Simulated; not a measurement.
Po IV, configuration [Hg] 6d1 (not the ground configuration). All-electron calculation, Dirac Kohn-Sham, exchange-only PBE, spin-unpolarised, spherical densities, finite nucleus; open shells fill j = l - 1/2 first; Fermi nuclear charge, rms radius 5.5628 fm. Program: a radial shooting solver on a logarithmic mesh with Libxc functionals.

Normalised radial functions P(r) = r R(r) (large component), r in bohr:

r	5p1/2	6s1/2	6d3/2
0.001297	0.0182	0.0505	0.0000
0.00208	0.0298	0.0676	0.0001
0.003308	0.0498	0.0853	0.0002
0.005303	0.0852	0.0981	0.0005
0.008434	0.1439	0.0928	0.0016
0.01352	0.2327	0.0501	0.0049
0.0215	0.3269	-0.0391	0.0141
0.03448	0.3349	-0.1373	0.0374
0.05483	0.0953	-0.1162	0.0800
0.0879	-0.3677	0.1021	0.1200
0.1398	-0.3960	0.1966	0.0717
0.2241	0.4367	-0.1709	-0.1042
0.3565	0.5368	-0.2029	-0.1550
0.5715	-0.8290	0.4048	0.1219
0.9089	-1.2022	0.0995	0.2924
1.457	-0.4114	-0.7743	-0.0449
2.318	-0.0380	-0.6736	-0.5303
3.715	-0.0005	-0.1563	-0.5585
5.909	0.0000	-0.0075	-0.1920
9.473	0.0000	0.0000	-0.0127

5p1/2: eigenvalue -156.49 eV, 3 radial nodes at r = 0.0609, 0.180, 0.439 bohr, <r> = 0.859 bohr, 90 % of the charge inside 1.23 bohr. 6s1/2: eigenvalue -44.556 eV, 5 radial nodes at r = 0.0180, 0.0728, 0.187, 0.419, 0.955 bohr, <r> = 1.92 bohr, 90 % of the charge inside 2.74 bohr. 6d3/2: eigenvalue -17.303 eV, 3 radial nodes at r = 0.173, 0.483, 1.40 bohr, <r> = 3.37 bohr, 90 % of the charge inside 4.89 bohr.

Run time: the run behind this took 0.13 s (wall time) on one thread (processor not recorded).
